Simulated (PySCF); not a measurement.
## How the electrostatic solvation energy scales with the dielectric constant

System: H$_{4}$F$_{2}$O$_{3}$Si$_{2}$, singlet, at a GFN2-xTB geometry. Level: HF/6-31G (PySCF). Sums are taken with unrounded values, so a last digit can differ.

IEF-PCM at a fixed geometry gives E(solvent) - E(gas) = -19.59 kcal/mol in water (ε = 78.3553). Other solvents: dimethylsulfoxide (ε = 46.826), 2-propanol (ε = 19.264), n-hexane (ε = 1.8819).

Q: Estimate the other solvents by scaling with f(ε) = (ε - 1)/(2ε + 1) (Onsager, for a dipole).

A: f = 0.4905 for water; each estimate is -19.59 × f(ε)/0.4905.
| solvent | f(ε) | estimate (kcal/mol) | IEF-PCM run (kcal/mol) |
|---|---|---|---|
| dimethylsulfoxide | 0.4842 | -19.34 | -19.32 |
| 2-propanol | 0.4621 | -18.45 | -18.39 |
| n-hexane | 0.1851 | -7.39 | -7.19 |
The scaling leaves out higher multipoles, the cavity's shape and the solute's polarisation. Cavity and dispersion terms are in neither column.
